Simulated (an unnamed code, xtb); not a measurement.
## Two isomers of C5H6F2

Structure X: `FC1=CCC[C@@H]1F`, a singlet. Structure Y: `FC1=CC[C@H](F)C1`, a singlet. Both are isolated molecules in the gas phase, relaxed with B3LYP-D3(BJ)/def2-SVP; the shapes shown needn't be the lowest conformers.

X (Å):

```
atom    x (Å)    y (Å)    z (Å)
   C  -1.0703  -0.0649  -0.2547
   C  -1.3987   1.2150  -0.4493
   C  -0.1950   2.0031  -0.8993
   C   0.9829   1.0257  -0.6527
   C   0.3643  -0.3742  -0.5704
   F  -1.8922  -1.0485   0.1109
   F   0.4434  -1.0377  -1.7960
   H  -2.4034   1.6244  -0.3326
   H  -0.0722   2.9453  -0.3408
   H  -0.2873   2.2807  -1.9645
   H   1.7579   1.0550  -1.4317
   H   1.4633   1.2605   0.3095
   H   0.8424  -1.0330   0.1733
```

Y (Å):

```xyz
13

C    -1.1340    0.8602   -1.4469
C    -1.0988    1.6816   -0.3950
C     0.0783    1.3315    0.4814
C     0.9270    0.3905   -0.4002
C    -0.0287   -0.1549   -1.4731
F    -2.0556    0.8512   -2.4109
F     1.9160    1.1381   -1.0274
H    -1.8284    2.4635   -0.1836
H    -0.2414    0.8245    1.4105
H     0.6893    2.1985    0.7799
H     1.4334   -0.4016    0.1733
H    -0.4066   -1.1623   -1.2222
H     0.4790   -0.2222   -2.4482
```

**Question.** Estimate E(Y) − E(X) at the level CCSD(T)/def2-SVP + ΔMP2/def2-TZVPP.

**Answer.** Too close to call at this level: CCSD(T)/def2-SVP + ΔMP2/def2-TZVPP gives E(Y) − E(X) = −0.064 eV.

The same difference at several levels:

| level | geometry | E(Y) − E(X) (eV) | departure from the last row (eV) | job, with rough time for the two |
| --- | --- | --- | --- | --- |
| GFN2-xTB | GFN2-xTB | −0.134 | −0.070 | optimisation |
| HF/STO-3G | GFN2-xTB | −0.071 | −0.007 | single point, 0.34 s |
| r2SCAN-D4/def2-SVP | GFN2-xTB | −0.068 | −0.004 | single point, 2.5 s |
| B3LYP-D3(BJ)/def2-SVP | B3LYP-D3(BJ)/def2-SVP | −0.072 | −0.008 | optimisation, 41 s |
| HF/def2-SVP | B3LYP-D3(BJ)/def2-SVP | −0.090 | −0.026 | part of the CCSD(T) run |
| MP2/def2-SVP | B3LYP-D3(BJ)/def2-SVP | −0.076 | −0.012 | part of the CCSD(T) run |
| CCSD(T)/def2-SVP | B3LYP-D3(BJ)/def2-SVP | −0.075 | −0.011 | single point |
| CCSD(T)/def2-SVP + ΔMP2/def2-TZVPP | B3LYP-D3(BJ)/def2-SVP | −0.064 |  | single point, 37 s |

As drawn, both hold the same kinds of bond in the same numbers.

The largest departure from CCSD(T)/def2-SVP + ΔMP2/def2-TZVPP is that of GFN2-xTB, 0.070 eV. The last row adds to CCSD(T) the change of the MP2 difference between the two basis sets, here +0.011 eV.

With thermal terms from frequencies at re-optimised GFN2-xTB minima (ideal gas, soft modes damped towards free rotors, one conformer each, 298.15 K, 1 atm): on the last row, ΔE + ΔZPE = −0.070, ΔH = −0.071, ΔG = −0.070 eV.

The correlated steps freeze 7 core orbitals. Codes used: unnamed code, xtb 6.7.1; the last row on 2 threads of Intel(R) Xeon(R) 6975P-C (Granite Rapids) on a shared host.
